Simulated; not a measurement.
`C[B](C)[SnH3]` + `[SiH3][GaH2]` → `[GaH2][SnH3]` + `CB(C)[SiH3]`  (redistribution)

Program: an electronic-structure code. Geometries: PBE0-D4/def2-TZVP. ΔE: electronic, gas phase. CCSD(T)/CBS adds triple-zeta CCSD(T) − MP2 to the extrapolated MP2 energy (def2 sets, frozen cores). DFT in def2-TZVPP. def2 core potentials past Kr. For Ga, Sn outer-core shells are correlated without core-valence functions, which leaves a few kJ/mol of doubt a bond. Scalar relativity is left out up to krypton.

Problem. Is it downhill or uphill in electronic energy at CCSD(T)/CBS, and by how much? (An estimate is asked.)

Solution. Computed: Downhill: ΔE = -0.23 eV.

Problem. What do these levels give: PBE-D4, PBE0-D4, B2PLYP, HF/def2-TZVPP, HF/CBS(def2), CCSD/CBS(def2)? (Estimate.)

Solution. Computed: PBE-D4 -0.25, PBE0-D4 -0.26, B2PLYP -0.28, HF/def2-TZVPP -0.33, HF/CBS(def2) -0.33, CCSD/CBS(def2) -0.25 eV.

Largest T1 diagnostic among the species: 0.014.

In def2-TZVPP, CCSD(T) changes the Hartree–Fock value by +0.10 eV (the triples alone add +0.01 eV) and MP2 changes it by +0.10 eV.

Wall times of runs on species here (7 to 13 atoms): PBE-D4/def2-TZVPP single point (4 runs), 1.3 to 2.3 s each; CCSD(T)/def2-TZVPP single point (4 runs), 14 s to 3.5 min each. They ran on 2 to 4 threads of Arm Neoverse V2 (where recorded). Some hosts were shared with other jobs. The program was a development build.
